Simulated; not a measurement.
Results of a calculation; reference values are marked as such.
All-electron atom: Hs13+ in [Rn] 5f9.

Code: a radial shooting solver on a logarithmic mesh with Libxc functionals. Model: scalar-relativistic Kohn-Sham, PBE, spin-polarised, spherical densities, finite nucleus; open shells are filled with parallel spins first (spin-orbit coupling, left out, can overturn this in heavy ions); Fermi nuclear charge, rms radius 5.97 fm (estimated from 0.836 A^(1/3) + 0.57 fm).

Energy parts (hartree):
| part | energy |
|---|---|
| total | -42472.7310 |
| kinetic | 54566.6809 |
| electron-nucleus | -110839.9036 |
| Hartree | 14426.4637 |
| exchange-correlation | -625.9720 |

Orbitals (lengths in bohr, moments of r in powers of bohr; r(90%) holds 90 % of the orbital's charge):
\begin{tabular}{lrrrr}
orbital & occ. & eigenvalue (hartree) & <r^2> & r(90%) \\ \hline
1s down & 1 & -6408.264 & 0.0001598 & 0.0199 \\
1s up & 1 & -6408.264 & 0.0001598 & 0.0199 \\
2s up & 1 & -1288.890 & 0.002335 & 0.0696 \\
2s down & 1 & -1288.888 & 0.002335 & 0.0696 \\
2p up & 3 & -995.3023 & 0.002341 & 0.0717 \\
2p down & 3 & -995.2999 & 0.002341 & 0.0717 \\
3s up & 1 & -348.6730 & 0.01511 & 0.169 \\
3s down & 1 & -348.6241 & 0.01511 & 0.169 \\
3p up & 3 & -269.8770 & 0.01764 & 0.185 \\
3p down & 3 & -269.8227 & 0.01763 & 0.185 \\
3d up & 5 & -218.1878 & 0.01498 & 0.175 \\
3d down & 5 & -218.1440 & 0.01498 & 0.175 \\
4s up & 1 & -104.0149 & 0.06764 & 0.350 \\
4s down & 1 & -103.9839 & 0.06765 & 0.350 \\
4p up & 3 & -78.44667 & 0.08385 & 0.391 \\
4p down & 3 & -78.42165 & 0.08383 & 0.391 \\
4d up & 5 & -58.75117 & 0.09036 & 0.413 \\
4d down & 5 & -58.72232 & 0.09030 & 0.413 \\
4f up & 7 & -39.93940 & 0.08252 & 0.407 \\
4f down & 7 & -39.89276 & 0.08246 & 0.407 \\
5s up & 1 & -32.64361 & 0.2632 & 0.682 \\
5s down & 1 & -32.50989 & 0.2624 & 0.681 \\
5p up & 3 & -24.15497 & 0.3445 & 0.783 \\
5p down & 3 & -23.99171 & 0.3439 & 0.783 \\
5d up & 5 & -16.99930 & 0.4369 & 0.892 \\
5d down & 5 & -16.82594 & 0.4370 & 0.893 \\
6s up & 1 & -11.99582 & 0.9999 & 1.32 \\
6s down & 1 & -11.87926 & 1.009 & 1.33 \\
5f up & 7 & -10.27749 & 0.6048 & 1.08 \\
5f down & 2 & -10.11092 & 0.6102 & 1.08 \\
6p up & 3 & -9.36069 & 1.371 & 1.55 \\
6p down & 3 & -9.28133 & 1.386 & 1.56 \\
\end{tabular}

The highest occupied level is 6p down at -252.56 eV. For comparison, the ionisation energy in NIST's Atomic Spectra Database is 285 eV (theoretical). In exact Kohn-Sham theory the highest level is minus the ionisation energy, but local and semilocal functionals leave it too shallow, through self-interaction and a potential that decays too fast; potentials with the right tail come closer. The spin density at the nucleus is -45.6 e/bohr^3 (1s 0.1, 2s -12.5, 3s -85.6, 4s 78.1, 5s -206.8, 6s 181.1). The density falls to 0.001 e/bohr^3 at r = 2.32 bohr. The electron density at the nucleus is 2.821e+07 e/bohr^3 (large components only). Summed over all electrons, <r^2> = 25.70 bohr^2, which gives a Langevin (diamagnetic) susceptibility term of -20.4 x 10^-6 cm^3/mol. Spin moment in Bohr magnetons: 5.

Run time: the calculation behind this took 0.34 s of wall time on one thread (processor not recorded).
